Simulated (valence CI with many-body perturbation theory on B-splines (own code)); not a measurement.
# Ts67+: fill in the table

Calculated by configuration interaction combined with many-body perturbation theory (CI+MBPT): four valence electrons over a frozen Dirac-Fock core [Kr] 4d10, radial functions for each j: 7 s, 7 p, 7 d, 7 f, 4 g, 2 h, with the one-electron correlation potential Σ1 (screened to all orders), the two-electron term Σ2, the three-electron term Σ3, Breit, model QED; selected single and double excitations, second order for the rest, scaled by the run's own slope (own B-spline code, finite nucleus).

The last digits are not significant, and no measured levels were compared; by estimate large intervals hold to a few tenths of a per cent, small ones and those within an open d or f shell to about a per cent. The list stops below the first excitations out of the core. The start configuration was taken from a lighter ion of the sequence.

| Level | E (cm⁻¹) |
| --- | --- |
| (4f5/2^4) J=4 | 0 |
| (4f5/2^4) J=2 | 62936 |
| (4f5/2^4) J=0 | ? |
| (4f5/2^3 4f7/2) J=5 [a] | 407580 |
| (4f5/2^3 4f7/2) J=4 [a] | 441400 |
| (4f5/2^3 4f7/2) J=1 [a] | 459860 |
| (4f5/2^3 4f7/2) J=6 [a] | ? |
| (4f5/2^3 4f7/2) J=7 | 471900 |
| (4f5/2^3 4f7/2) J=8 | 475290 |
| (4f5/2^3 4f7/2) J=3 [a] | 476290 |
| (4f5/2^3 4f7/2) J=2 [a] | ? |
| (4f5/2^3 4f7/2) J=3 [b] | 490740 |
| (4f5/2^3 4f7/2) J=2 [b] | 508640 |
| (4f5/2^3 4f7/2) J=5 [b] | 531150 |
| (4f5/2^3 4f7/2) J=4 [b] | ? |
| (4f5/2^3 4f7/2) J=1 [b] | 603090 |
| (4f5/2^3 4f7/2) J=6 [b] | 634360 |
| (4f5/2^3 4f7/2) J=4 [c] | ? |
| (4f5/2^3 4f7/2) J=3 [c] | ? |
| (4f5/2^3 4f7/2) J=5 [c] | 677540 |

Levels are named by their leading jj configuration (3d3/2^4 stands for four electrons in 3d with j = 3/2), which in mixed levels can hold well under half, so a name can repeat and another be missing. Letters in brackets count levels of one name in rising energy.

Problem. The levels stand in rising order. What does the calculation give for the missing energies?

Solution. (4f5/2^4) J=0 207740; (4f5/2^3 4f7/2) J=6 [a] 466830; (4f5/2^3 4f7/2) J=2 [a] 481280; (4f5/2^3 4f7/2) J=4 [b] 569550; (4f5/2^3 4f7/2) J=4 [c] 638740; (4f5/2^3 4f7/2) J=3 [c] 676000.

Cost: the run behind this took 84 s (wall time) on one thread of Intel Xeon at 2.3 GHz. The host was shared with other jobs, which can slow a run.
